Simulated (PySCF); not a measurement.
# A computed series MOCl

Computed with PySCF 2.14.0, PBE0, def2-SVP on the ligands, density fitting, scalar-relativistic core potentials, no spin-orbit coupling, vacuum. Each member is relaxed from one template within its symmetry. Distances are means of the shortest metal–ligand contacts, charges and spins Mulliken's. lcecp potentials hold a fixed number of 4f electrons in the core, out of states, spins and gaps.

```csv
metal,basis on the metal,point group,M–O (Å),M–Cl (Å),charge on M (e),dipole (D),"strongest infrared band, degenerate modes summed (cm⁻¹)",unstable modes (below −25 cm⁻¹)
Y,def2-SVP with ECP28,Cs,1.804,2.498,0.76,7.25,888,0
Ce,lcecp-1-SVP with ECP47,Cs,1.882,2.637,0.88,7.68,822,0
Gd,lcecp-1-SVP with ECP53,Cs,1.828,2.544,0.82,7.54,842,0
Ho,lcecp-1-SVP with ECP56,Cs,1.806,2.503,0.81,7.44,854,0
Yb,lcecp-1-SVP with ECP59,Cs,1.789,2.466,0.80,7.36,856,0
Tl,def2-SVP with ECP60,C∞v,1.900,2.369,0.69,2.22,110,0
Lr,Stuttgart RSC 1997 with ECP60,Cs,1.832,2.445,0.75,7.53,838,0
```

A further member has point group Cs, M–O (Å) 1.851, M–Cl (Å) 2.586, charge on M (e) 0.83, dipole (D) 7.57, strongest infrared band, degenerate modes summed (cm⁻¹) 836, unstable modes (below −25 cm⁻¹) 0. Which metal is it?

Pm, lcecp-1-SVP with ECP50. The answer isn't unique; the calculation gave this one.

From Ce to Yb the M–O distance shrinks by 0.09 Å, the lanthanide contraction.

One start shape was tried for each, so a minimum needn't be the lowest isomer.

Time and hardware: 24 timed runs behind this (inputs of 3 atoms) needed 2.2 to 39 s of wall time each (median 9.9 s), on 2 threads of various AMD EPYC, Arm Neoverse and Intel Xeon processors. The hosts were shared, so the times are rough.
